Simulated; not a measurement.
The indium ion In2+, configuration [Kr] 4d10 5s0.75 4f0.25 (fractional occupations, a model configuration).

All-electron calculation, Dirac Kohn-Sham, exchange-only LDA, spin-unpolarised, spherical densities, finite nucleus; open shells are shared between the two j in proportion to 2j + 1; Fermi nuclear charge, rms radius 4.6156 fm. Program: a radial shooting solver on a logarithmic mesh with Libxc functionals.

Energy parts (hartree):
part                    energy
total              -5872.19073
kinetic             6171.85471
electron-nucleus  -14229.60881
Hartree             2335.04856
exchange            -149.48520

Orbitals (lengths in bohr, moments of r in powers of bohr; <r^-3> diverges for s and p1/2):
| orbital | occ. | eigenvalue (hartree) | <r^-3> | small-component weight |
|---|---|---|---|---|
| 1s1/2 | 2 | -1018.658 | - | 3.23e-02 |
| 2s1/2 | 2 | -153.0659 | - | 6.81e-03 |
| 2p1/2 | 2 | -142.8715 | - | 6.83e-03 |
| 2p3/2 | 4 | -135.1338 | 4015 | 6.53e-03 |
| 3s1/2 | 2 | -29.56179 | - | 1.95e-03 |
| 3p1/2 | 2 | -25.44087 | - | 1.90e-03 |
| 3p3/2 | 4 | -24.04377 | 738.1 | 1.81e-03 |
| 3d3/2 | 4 | -16.72405 | 115.3 | 1.70e-03 |
| 3d5/2 | 6 | -16.43753 | 107.9 | 1.68e-03 |
| 4s1/2 | 2 | -5.05316 | - | 5.20e-04 |
| 4p1/2 | 2 | -3.70408 | - | 4.60e-04 |
| 4p3/2 | 4 | -3.45686 | 130.4 | 4.34e-04 |
| 4d3/2 | 4 | -1.36885 | 13.35 | 2.87e-04 |
| 4d5/2 | 6 | -1.33655 | 12.33 | 2.80e-04 |
| 5s1/2 | 0.75 | -0.88554 | - | 7.77e-05 |
| 4f5/2 | 0.107143 | -0.17100 | 0.01115 | 6.42e-06 |
| 4f7/2 | 0.142857 | -0.17099 | 0.01111 | 6.42e-06 |

The highest occupied level is 4f7/2 at -4.653 eV. Summed over all electrons, <r^2> = 43.95 bohr^2, which gives a Langevin (diamagnetic) susceptibility term of -34.8 x 10^-6 cm^3/mol.

Run on one thread of a shared host, so times are rough (Arm Neoverse N1): 0.17 s of CPU time, 0.17 s wall, 15 iterations on 2254 mesh points.
